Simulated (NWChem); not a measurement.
System: C2H9BO; SMILES of its parts CB.OC

```xyz
13

B      0.7421    -0.7892    -0.3190
H      0.8830    -0.5341    -1.5072
H      1.7786    -1.1142     0.2446
C     -0.5447    -1.6648     0.0656
H     -0.7230    -1.7513     1.1537
H     -0.3673    -2.6945    -0.2898
H     -1.4888    -1.3406    -0.4062
C     -0.5372     1.5463    -0.1759
O      0.5313     0.7474     0.3205
H     -1.5146     1.0930     0.0454
H     -0.4011     1.5994    -1.2622
H     -0.4713     2.5547     0.2564
H      0.4791     0.6618     1.2814
```
Atoms are numbered in this order, from 1.

Level: PBE0/def2-SVP (NWChem), optimised geometry, unscaled harmonic frequencies. 

Task: List the harmonic frequencies with IR intensities, and the thermochemistry.

Result: 
```
frequency (cm⁻¹)  IR intensity (km/mol)
----------------  ---------------------
74                                  0.9
160                                 1.2
213                                 1.8
251                                10.1
340                                 3.5
479                                93.3
593                                92.2
652                                10.5
795                                15.7
915                                17.8
938                                15.9
1045                               42.1
1057                               67.8
1129                              113.5
1153                               40.6
1179                               17.5
1184                                7.9
1312                               37.5
1357                               33.5
1443                                3.3
1446                                3.0
1452                                6.0
1472                                5.9
1483                               10.8
2471                              153.4
2526                              228.2
3022                               22.0
3073                               22.9
3100                               42.4
3122                               22.0
3177                               11.7
3213                                1.0
3848                               98.3
```

```json
{
 "zero_point_energy": "71.0 kcal/mol",
 "thermal correction to the enthalpy at 298.15 K (with zero-point energy)": "75.7 kcal/mol",
 "heat capacity Cv": "22.1 cal/(mol K)",
 "entropy at 298.15 K and 1 atm (symmetry number 1)": "76.9 cal/(mol K)",
 "dipole_moment": "4.66 D"
}
```

Rigid rotor and harmonic oscillator; modes under 100 cm⁻¹ make the entropy uncertain.
